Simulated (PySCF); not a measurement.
# Vertical ionisation of several complexes

Computed with PySCF 2.14.0, PBE0, def2-SVP on the ligands and scalar-relativistic core potentials on the metal (def2; Stuttgart 1997 for actinides; CRENBL for Ra), no spin-orbit coupling, vacuum. One electron is taken off at the relaxed geometry; the lower of the one or two spin states computed is given. Charges are Mulliken's.

The compounds:

```csv
compound,state,point group,M–first ligand (Å)
[Bi(CN)4]−,singlet,nearly C2v,2.355
[TaH6]−,singlet,C3v,1.805
[Tl(NH2)4]−,singlet,D2d,2.233
[RaOF]−,singlet,Cs,2.217
[Pb(OH)3]−,singlet,C3,2.191
```

Task: Order them by vertical ionisation energy, lowest first.
A. [TaH6]−
B. [RaOF]−
C. [Tl(NH2)4]−
D. [Bi(CN)4]−
E. [Pb(OH)3]−

Result: B (0.82 eV), C (3.01 eV), E (3.46 eV), A (4.48 eV), D (6.12 eV).

Task: What are the other results?

Result: 
```tsv
compound	ionisation energy (eV)	−ε(HOMO) (eV)	state after	change of charge on M (e)	spin on M after (e)
[Bi(CN)4]−	6.12	4.30	doublet	0.17	0.07
[TaH6]−	4.48	2.41	doublet	0.43	0.35
[Tl(NH2)4]−	3.01	1.25	doublet	0.11	-0.13
[RaOF]−	0.82	-0.19	doublet	0.76	0.04
[Pb(OH)3]−	3.46	1.40	doublet	0.35	0.12
```

One start shape was tried for each compound. Distances are means of the shortest metal–ligand contacts. Small gap, closed shell not tested for a spin-broken solution: [RaOF]−. Open shells may have lower solutions than those found. Not shown here to be minima: [Tl(NH2)4]−. Where the spin on M lies well between 0 and 1 the hole is shared, which such functionals overdo.

Cost: 15 timed runs behind this (inputs of 3 to 13 atoms) took 1 s to 11 min of wall time each (median 8.6 s), on 2 to 4 threads of various AMD EPYC and Arm Neoverse processors. The hosts were shared with other jobs, which can slow a run.
